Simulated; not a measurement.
`CBC[SiH2]S` + H–F → `CBC[SiH2]F` + H₂S  (ligand exchange at the Si–S bond)

Gas-phase electronic energies from the program, PBE0-D4/def2-TZVP geometries. CBS: MP2 limit from def2 TZ/QZ plus the TZ coupled-cluster correction, frozen cores. This one scheme is used for every species. DFT in def2-TZVPP. One conformer a species, not always the lowest.

CCSD(T)/CBS gives -74.8 kJ/mol.

Another level gave -80.9 kJ/mol. Which?
A. ωB97X-V/def2-TZVPP
B. HF/def2-TZVPP
C. BHLYP/def2-TZVPP
D. PBE0/def2-TZVPP

A. ωB97X-V -80.9, BHLYP -96.0, HF/def2-TZVPP -104.4, PBE0 -72.8 kJ/mol.

Largest T1 diagnostic among the species: 0.011.

At CCSD(T), def2-SVP lies −3.7 kJ/mol from the extrapolated value and def2-TZVPP −2.7 kJ/mol. The D4 term adds +11.7 kJ/mol with B3LYP and +6.5 kJ/mol with PBE0; it sums over pairs of atoms, weighted by their polarisabilities, and B3LYP, whose exchange is more repulsive, gets the larger term.

CCSD(T)/CBS has its own doubt, a few kJ/mol and more with outer-core shells, so smaller differences from it don't rank the levels.

B3LYP here is the variant with VWN-RPA as its local correlation; programs differ in this.

Wall-clock times of runs on species here (2 to 14 atoms): PBE0-D4/def2-TZVPP single point (4 runs), 0.15 to 5.5 s each; CCSD(T)/def2-TZVPP single point (4 runs), 0.25 s to 17 min each. They ran on 2 to 4 threads of Arm Neoverse V1 or Arm Neoverse V2 (where recorded). Some hosts were shared with other jobs. The program was a development build.
